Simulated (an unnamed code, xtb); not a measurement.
One start, two levels: C2H5ClSi2 (intended: SMILES [SiH3][SiH2]C#CCl), torsions set: H6-Si1-Si2-C3 = -60 deg.

```xyz
10

Si     0.2597    -0.5342     1.6777
Si     0.1573     0.9775     0.0380
C     -0.2856     0.1463    -1.5136
C     -0.5797    -0.4072    -2.5426
Cl    -1.0014    -1.2014    -4.0178
H     -1.0505    -1.1859     1.8220
H      1.2764    -1.5436     1.3469
H      0.6195     0.1337     2.9372
H      1.4668     1.6292    -0.1110
H     -0.8625     1.9855     0.3630
```
Charge 0, spin multiplicity 1.

With GFN2-xTB in xtb 6.7.1 the first stationary point (minimum) lies 21.22 kJ/mol below the start; the intended bonds are there; point group Cs.

Q: What does PBE0/def2-TZVP, restricted (unnamed code) give from the same start?

A: The same connectivity: the first stationary point (minimum) lies 24.58 kJ/mol below the start; the intended bonds are there; point group Cs.
Bond lengths (Å): Si1–Si2 2.343, Si1–H6 1.487, Si1–H7 1.487, Si1–H8 1.488, Si2–C3 1.820, Si2–H9 1.487, Si2–H10 1.487, C3–C4 1.210, C4–Cl5 1.623; angles (°): Si2–Si1–H6 110.1, Si2–Si1–H7 110.1, Si2–Si1–H8 109.7, H6–Si1–H7 109.1, H6–Si1–H8 108.9, H7–Si1–H8 108.9, Si1–Si2–C3 109.6, Si1–Si2–H9 110.4, Si1–Si2–H10 110.4, C3–Si2–H9 108.9, C3–Si2–H10 108.9, H9–Si2–H10 108.5, Si2–C3–C4 178.0, C3–C4–Cl5 179.6.  Bonds are judged by distance (1.2 times the sum of covalent radii, 1.32 for bridging hydrogen, 1.5 where pieces are held stiffly; atoms across a flat four-ring of two O, N, S or halogen bridges, and doubly bridged s-block atoms, are not joined).
